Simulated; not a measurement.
The numbers below are computed, except where a source is named.
Task: The mean radii <r> (bohr) of the occupied orbitals of an atom or ion are listed with their occupations. Code: a radial shooting solver on a logarithmic mesh with Libxc functionals. Model: scalar-relativistic Kohn-Sham, PBEsol, spin-polarised, spherical densities, finite nucleus; Fermi nuclear charge, rms radius of each element as measured or else 0.836 A^(1/3) + 0.57 fm.

orbital  occ.       <r>
1s up       1  0.008969
1s down     1  0.008969
2s up       1   0.03775
2s down     1   0.03775
2p up       3   0.03921
2p down     3   0.03921
3s up       1   0.09925
3s down     1   0.09925
3p up       3    0.1105
3p down     3    0.1105
3d up       5    0.1026
3d down     5    0.1026
4s up       1    0.2116
4s down     1    0.2116
4p up       3    0.2416
4p down     3    0.2416
4d up       5    0.2500
4d down     5    0.2500
4f up       7    0.2361
4f down     7    0.2361
5s up       1    0.4141
5s down     1    0.4141
5p up       3    0.4853
5p down     3    0.4853
5d up       5    0.5440
5d down     5    0.5440
6s up       1    0.8214
6s down     1    0.8214
5f up       7    0.6252
5f down     7    0.6252
6p up       3     1.024
6p down     3     1.024
6d up       5     1.351
6d down     5     1.347
7s up       1     1.873
7s down     1     1.865
7p up       3     2.837
7p down     2     2.855

Name the element and its charge. Open shells, if any, are filled with parallel spins first.

Result: Z = 117, tennessine, charge 0: Ts in [Rn] 5f14 6d10 7s2 7p5. The 1s radius gives Z: for a bare nucleus <r> = (2 gamma + 1)/(2Z) with gamma = sqrt(1 - (Z/c)^2), 0.008723 bohr for Z = 117, and screening makes it slightly larger (0.008969 here). The occupations add up to 117, and the charge is Z minus that.

The run behind this took 0.35 s (wall time) on one thread of Arm Neoverse V2. The host was shared with other jobs.
